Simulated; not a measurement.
Reaction (ligand exchange at the Si–Te bond): `O[SiH]([SiH3])[TeH]` + silanol → `O[SiH]([SiH3])O[SiH3]` + H₂Te

Gas-phase electronic energies from the program, PBE0-D4/def2-TZVP geometries. CCSD(T)/CBS is the MP2 limit (def2-TZVPP, def2-QZVPP) plus CCSD(T) − MP2 in def2-TZVPP, frozen cores. Functionals use def2-TZVPP. B3LYP here is the variant with VWN-RPA as its local correlation; programs differ in this. HSE06 is defined as in plane-wave codes. Elements past krypton have def2 core potentials. For Te outer-core shells are correlated without core-valence functions, which leaves a few kJ/mol of doubt a bond. Each species was taken in one conformer, which may not be the lowest.

```csv
level,ΔE (kJ/mol),difference from CCSD(T)/CBS
LDA (SPW92),-42.3,7.0
PBE-D4,-35.7,13.6
revPBE-D4,-36.9,12.4
BLYP-D4,-53.4,-4.1
r2SCAN-D4,-49.9,-0.6
B97M-V,-61.3,-12.0
PBE0-D4,-41.3,8.0
B3LYP-D4,-56.8,-7.5
r2SCANh-D4,-50.4,-1.1
r2SCAN0-D4,-51.2,-1.9
HSE06-D4,-40.5,8.8
BHLYP-D4,-63.0,-13.7
CAM-B3LYP-D4,-66.2,-16.9
ωB97X-V,-56.6,-7.3
ωB97M-V,-55.5,-6.2
PBE-QIDH,-46.7,2.6
PBE,-35.5,13.8
revPBE,-33.5,15.8
BLYP,-53.2,-3.9
r2SCAN,-49.3,0.0
PBE0,-41.1,8.2
B3LYP,-57.1,-7.8
r2SCAN0,-50.6,-1.3
BHLYP,-65.7,-16.4
CAM-B3LYP,-66.1,-16.8
LC-ωPBE,-52.3,-3.0
RPA@PBE/def2-TZVPP,-61.5,-12.2
HF/def2-SVP,-71.3,-22.0
MP2/def2-SVP,-54.0,-4.7
CCSD/def2-SVP,-61.4,-12.1
CCSD(T)/def2-SVP,-59.1,-9.8
HF/def2-TZVPP,-76.0,-26.7
SCS-MP2/def2-TZVPP,-57.0,-7.7
CCSD/def2-TZVPP,-61.8,-12.5
CCSD(T)/def2-TZVPP,-57.6,-8.3
HF/def2-QZVPP,-78.2,-28.9
MP2/def2-QZVPP,-44.4,4.9
SCS-MP2/def2-QZVPP,-53.3,-4.0
MP2/CBS(def2),-40.1,9.2
CCSD/CBS(def2),-53.5,-4.2
CCSD(T)/CBS,-49.3,0
```

Q: What do rigid-rotor, harmonic-oscillator terms from PBE0-D4/def2-TZVP frequencies (298.15 K, 1 bar) make of the CCSD(T)/CBS value? (Best estimate.)

A: Computed: ΔZPE = -9.1 kJ/mol, ΔH = -57.4 kJ/mol, ΔS = 2 J/(mol·K), ΔG = -57.9 kJ/mol. Modes under 50 cm⁻¹ make the entropy rough.

Largest T1 diagnostic among the species: 0.013.

In def2-TZVPP, CCSD(T) changes the Hartree–Fock value by +18.4 kJ/mol (the triples alone add +4.2 kJ/mol) and MP2 by +27.6 kJ/mol. Leaving LDA and LC-ωPBE aside and taking each functional with its dispersion term where it has one, the values spread over 30.5 kJ/mol, from CAM-B3LYP-D4 to PBE-D4. LDA lies −6.8 kJ/mol from PBE without D4. From PBE to PBE0 (25 % exact exchange), in def2-TZVPP and without D4, ΔE moves by −5.6 kJ/mol.

Wall times of runs on species here (3 to 13 atoms): HSE06-D4/def2-TZVPP single point, 0.35 s on 2 threads; PBE0-D4/def2-TZVPP single point (4 runs), 0.25 to 10 s each on 2 to 4 threads; B3LYP-D4/def2-TZVPP single point (4 runs), 0.35 to 16 s each on 2 to 4 threads; CCSD(T)/def2-QZVPP single point, 3 s on 2 threads; wB97M-V/def2-TZVPP single point (4 runs), 0.95 to 26 s each on 2 to 4 threads; PBE0-D4/def2-TZVP vibrational analysis (4 runs), 1.5 s to 2.1 min each on 2 to 4 threads, plus one NVIDIA H100 GPU for one of the runs. The processor wasn't recorded. Some GPUs were shared, so the times are rough. The program was a development build.
